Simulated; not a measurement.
Np68+, 25 electrons, occupied as [Ar] 3d7 (the NIST ground configuration).

Calculated with a radial shooting solver on a logarithmic mesh with Libxc functionals: Dirac Kohn-Sham, BLYP, spin-unpolarised, spherical densities, finite nucleus; open shells fill j = l - 1/2 first; Fermi nuclear charge, rms radius 5.7436 fm.

Energy parts (hartree):
total: -24199.4224
kinetic: 30623.3072
electron-nucleus: -57687.0955
Hartree: 3167.8728
exchange-correlation: -303.5070

Orbitals (lengths in bohr, moments of r in powers of bohr):
orbital,occ.,eigenvalue (hartree),<r^2>
1s1/2,2,-4544.360,0.0002541
2s1/2,2,-994.4745,0.003706
2p1/2,2,-967.7197,0.002541
2p3/2,4,-817.9980,0.003682
3s1/2,2,-369.2159,0.02266
3p1/2,2,-357.7860,0.02015
3p3/2,4,-320.4201,0.02533
3d3/2,4,-303.5227,0.01862
3d5/2,3,-295.7164,0.01996

The highest occupied level is 3d5/2 at -8046.9 eV. The electron density at the nucleus is 6.696e+06 e/bohr^3. For comparison, the ionisation energy in NIST's Atomic Spectra Database is 8130 eV (theoretical). In exact Kohn-Sham theory the highest level is minus the ionisation energy; the functional's error, spin-orbit coupling or QED terms that a run lacks, the filling of open shells and the uncertainty of a tabulated value can all part the two.

Beside tabulated values, note that spin-unpolarised runs miss the spin-polarisation part of the exchange energy of open shells.

Run time: the run behind this took 0.07 s of wall time on one thread (processor not recorded).
